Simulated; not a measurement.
One change: `OCO[SiH2]O` becomes `OC[O][Zn][Br]`.

PBE0-D4/def2-TZVP geometries, multiplicity 1. Each molecule was computed in one conformer, which needn't be the lowest. `OC[O][Zn][Br]` holds a close contact that its SMILES doesn't draw: Zn···O 2.23 Å.

Scalar relativity is left out up to krypton. Spin–orbit coupling is left out; it splits and shifts lone-pair levels of the heavy atoms by tenths of an eV.

```csv
property,`OCO[SiH2]O`
HOMO–LUMO gap (B3LYP/def2-TZVPP) / eV,8.67
LUMO energy (PBE0/def2-TZVPP) / eV,0.64
size of the dipole moment (B3LYP/def2-TZVPP) / D,1.71
HOMO energy (PBE0/def2-TZVPP) / eV,-8.58
LUMO energy (ωB97M-V/def2-TZVPP) / eV,2.14
HOMO energy (PBE/def2-TZVPP) / eV,-7.01
```

Question: What does the change do to each property? (An estimate is asked.)

Answer: Computed: 
| property | `OC[O][Zn][Br]` | shift |
| --- | --- | --- |
| HOMO–LUMO gap (B3LYP/def2-TZVPP) / eV | 6.27 | -2.40 |
| LUMO energy (PBE0/def2-TZVPP) / eV | -0.81 | -1.45 |
| size of the dipole moment (B3LYP/def2-TZVPP) / D | 3.48 | 1.77 |
| HOMO energy (PBE0/def2-TZVPP) / eV | -7.63 | 0.95 |
| LUMO energy (ωB97M-V/def2-TZVPP) / eV | 0.85 | -1.29 |
| HOMO energy (PBE/def2-TZVPP) / eV | -6.14 | 0.87 |

With PBE0 the HOMO rises by 0.95 eV and the LUMO falls by 1.45 eV, so the gap narrows by about 2.40 eV. PBE moves the HOMO by 0.87 eV and ωB97M-V by 0.96 eV. Dipoles are sizes alone; their direction can turn.

B3LYP here is the variant with VWN-RPA as its local correlation; programs differ in this.

Positive LUMOs are unbound, so they and the gaps depend on the basis.

Wall-clock times of runs on species here (8 to 11 atoms): PBE0-D4/def2-TZVPP single point (2 runs), 3 to 6 s each; B97M-V/def2-TZVPP single point, 15 s; wB97M-V/def2-TZVPP single point (2 runs), 12 to 20 s each; PBE0-D4/def2-TZVP relaxation (2 runs), 49 s to 2.1 min each; PBE0-D4/def2-TZVP vibrational analysis, 3.6 min. They ran on 4 threads of Arm Neoverse V1. The hosts were shared, and the program was a development build.
